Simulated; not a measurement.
Species: Rn+. Configuration: [Xe] 4f14 5d9.5 6s2 6p5.5 (fractional occupations, a model configuration). Method: Dirac Kohn-Sham, LDA (Slater exchange, Perdew-Wang correlation), spin-unpolarised, spherical densities, finite nucleus; open shells are shared between the two j in proportion to 2j + 1; Fermi nuclear charge, rms radius 5.6915 fm; computed with a radial shooting solver on a logarithmic mesh with Libxc functionals.

Normalised radial functions P(r) = r R(r) (large component), r in bohr:

```
   r/bohr * 5p3/2 (the largest magnitude, 1.2, reaches the edge; | marks zero)
 0.002631                             *
  0.00415                             |*
 0.006496                             |*
  0.01025                             |  *
  0.01604                             |    *
  0.02531                             |      *
  0.03961                             |       *
   0.0625                             | *
  0.09783                    *        |
   0.1543                     *       |
   0.2416                             |         *
   0.3781                             |           *
   0.5966           *                 |
   0.9337  *                          |
    1.473                   *         |
    2.306                            *|
    3.638                             *
    5.694                             *
```

5p3/2: eigenvalue -131.21 eV, 3 radial nodes at r = 0.0679, 0.193, 0.463 bohr, <r> = 0.893 bohr, 90 % of the charge inside 1.28 bohr.

Time and hardware: the calculation behind this took 0.18 s (wall time) on one thread (processor not recorded).
